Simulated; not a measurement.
Task: These are the eigenvalues of the occupied orbitals of an atom or ion with whole-number occupations (eV). Calculated with a radial shooting solver on a logarithmic mesh with Libxc functionals: Dirac Kohn-Sham, PBEsol, spin-unpolarised, spherical densities, finite nucleus; Fermi nuclear charge, rms radius of each element as measured or else 0.836 A^(1/3) + 0.57 fm.

1s1/2: -191279.1
2s1/2: -38853.73
2p1/2: -37896.56
2p3/2: -27061.73
3s1/2: -10401.01
3p1/2: -9921.644
3p3/2: -7303.865
3d3/2: -6540.199
3d5/2: -6092.613
4s1/2: -2964.016
4p1/2: -2727.464
4p3/2: -1982.265
4d3/2: -1611.300
4d5/2: -1490.893
4f5/2: -1003.905
4f7/2: -968.5026
5s1/2: -765.0345
5p1/2: -658.9562
5p3/2: -445.6288
5d3/2: -290.4272
5d5/2: -260.2337
6s1/2: -137.0571
6p1/2: -98.9463
5f5/2: -77.6094
5f7/2: -71.2896
6p3/2: -55.0190
6d3/2: -12.4699
6d5/2: -9.1885
7p1/2: -4.0485

Which element is it, and in what charge state? The configuration may be excited. Open shells, if any, fill j = l - 1/2 first.

Result: Z = 112, copernicium, charge 0: Cn in [Rn] 5f14 6d10 7p2. The list shows which subshells hold electrons but not how many an open one holds; the 1s level, -7029.4 hartree, gives Z - s = 118.6 by -(Z - s)^2/2, which with screening and relativity narrows Z to a few neighbours, and the depths of the outer levels then fix element, charge and occupations together.

Cost: the calculation behind this took 0.24 s of wall time on one thread (processor not recorded).
